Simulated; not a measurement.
Program: an electronic-structure code.

Input:

```yaml
crystal:
  periodic: [false, false, false]
  atoms:
    - { symbol: Si, position_ang: [0.304026, -1.125648, 2.014802] }
    - { symbol: Si, position_ang: [0.170937, -0.752078, -0.304949] }
    - { symbol: C, position_ang: [0.576914, 0.989071, -0.955747] }
    - { symbol: C, position_ang: [-0.943977, 1.006044, -1.290508] }
    - { symbol: O, position_ang: [-1.384026, -0.332241, -0.881378] }
    - { symbol: H, position_ang: [1.738251, -1.341905, 2.415431] }
    - { symbol: H, position_ang: [-0.212562, 0.068078, 2.766923] }
    - { symbol: H, position_ang: [-0.485101, -2.330617, 2.44149] }
    - { symbol: H, position_ang: [0.789387, -1.915524, -1.041311] }
    - { symbol: H, position_ang: [1.232202, 1.034673, -1.839015] }
    - { symbol: H, position_ang: [0.892685, 1.751234, -0.227877] }
    - { symbol: H, position_ang: [-1.156287, 1.145712, -2.365635] }
    - { symbol: H, position_ang: [-1.502048, 1.768501, -0.717325] }
basis:
  gaussian: { orbitals: "6-31G*" }
hamiltonian:
  xc: pbe
  dispersion: d4
md:
  timestep: 0.25
  n_steps: 25
  ensemble: nve
  temperature: 100.0
  initial_velocities: maxwell_boltzmann
  seed: 738166
  friction: 0.01
  masses: [{ species: H, mass: 10.0 }]
```

Run as:

```bash
$ dft run input.yaml --threads 2 --pin off --max-ram 3072MiB --backend cpu --events-out ev --progress --plain --runs-dir out
```

Q: Does this input run?

A: The input was rejected before any iteration.

```
Error: invalid value for `md.friction`: only applies to ensemble: nvt_langevin or npt_langevin — drop it or switch ensemble
```

Timing: the PBE-D4/6-31G* dynamics run behind this (13 atoms in its input) lasted 0.03 s of wall time on 2 threads of Arm Neoverse N1. The host was shared, and the program was a development build.
